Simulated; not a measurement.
Species: C$_{11}$H$_{7}$N, SMILES `N#Cc1cccc2cccc-2c1` (charge 0, multiplicity 1).

### Question
Give a relaxed geometry from the program with B3LYP-D3(BJ)/def2-SVP.

### Answer
the end point of this relaxation (outside a Z-matrix the atoms follow the SMILES, hydrogens last).
Bond lengths (Å): N1–C2 1.162, C2–C3 1.439, C3–C4 1.413, C3–C12 1.410, C4–C5 1.392, C4–H13 1.093, C5–C6 1.403, C5–H14 1.093, C6–C7 1.390, C6–H15 1.095, C7–C8 1.409, C7–C11 1.499, C8–C9 1.407, C8–H16 1.090, C9–C10 1.407, C9–H17 1.091, C10–C11 1.410, C10–H18 1.090, C11–C12 1.388, C12–H19 1.094. Angles (°): N1–C2–C3 179.9, C2–C3–C4 116.0, C2–C3–C12 116.1, C4–C3–C12 127.9, C3–C4–C5 130.0, C3–C4–H13 114.6, C5–C4–H13 115.5, C4–C5–C6 129.0, C4–C5–H14 115.3, C6–C5–H14 115.7, C5–C6–C7 128.8, C5–C6–H15 115.8, C7–C6–H15 115.4, C6–C7–C8 126.1, C6–C7–C11 127.4, C8–C7–C11 106.5, C7–C8–C9 108.6, C7–C8–H16 125.0, C9–C8–H16 126.4, C8–C9–C10 109.8, C8–C9–H17 125.1, C10–C9–H17 125.1, C9–C10–C11 108.6, C9–C10–H18 126.4, C11–C10–H18 125.0, C7–C11–C10 106.5, C7–C11–C12 128.0, C10–C11–C12 125.5, C3–C12–C11 128.9, C3–C12–H19 115.4, C11–C12–H19 115.7.
